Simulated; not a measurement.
H₆B₂, triplet, geometry from GFN2-xTB of the parent state (a higher spin typed on purpose: for a closed-shell molecule this is an excited state); HF/cc-pVDZ.

The input:
Input:
```yaml
crystal:
  periodic: [false, false, false]
  atoms:
    - {symbol: B, position_ang: [0.90405671, 0.00013343, -0.00128492]}
    - {symbol: B, position_ang: [-0.90405671, -0.00013343, 0.00128492]}
    - {symbol: H, position_ang: [-0.00015442, 0.95045980, -0.00994557]}
    - {symbol: H, position_ang: [1.51159528, 0.01074595, 1.00347935]}
    - {symbol: H, position_ang: [1.50873984, -0.01030016, -1.00777209]}
    - {symbol: H, position_ang: [0.00015442, -0.95045980, 0.00994557]}
    - {symbol: H, position_ang: [-1.50873984, 0.01030016, 1.00777209]}
    - {symbol: H, position_ang: [-1.51159528, -0.01074595, -1.00347935]}
basis:
  gaussian:
    orbitals: cc-pVDZ
hamiltonian:
  xc: hf
magnetization: {spin_polarized: true, initial_magnetization: 2}
```

**Question.** Write the output that the program gives for this input, abridged.

**Answer.** 
```
Functional definition: HF
518 factors; integrals over basis functions are off by at most 7.0e-4 eV
mean field evaluation 1: about -1428.2464 eV, gradient 1.2e1 eV
mean field evaluation 2: about -1428.2471 eV, gradient 1.2e1 eV
mean field evaluation 4: about -1429.5698 eV, gradient 1.1e0 eV
mean field evaluation 8: about -1429.5840 eV, gradient 1.9e-3 eV
mean field evaluation 16: about -1429.7935 eV, gradient 9.5e-4 eV
mean field evaluation 32: about -1429.4735 eV, gradient 1.9e0 eV
mean field evaluation 64: about -1428.3077 eV, gradient 1.8e-1 eV
mean field -1429.79349385 eV, -52.5439417500 hartree, gradient 4.7e-6 eV, S^2 2.032381; 4 other end points of the search recorded, 0 dependent functions left out
reference -1429.79349385 eV, -52.5439417500 hartree; 9, 7 occupied and 49, 51 virtual orbitals, 518 factors
Total energy: -1429.79349385 eV, -52.5439417500 hartree
```
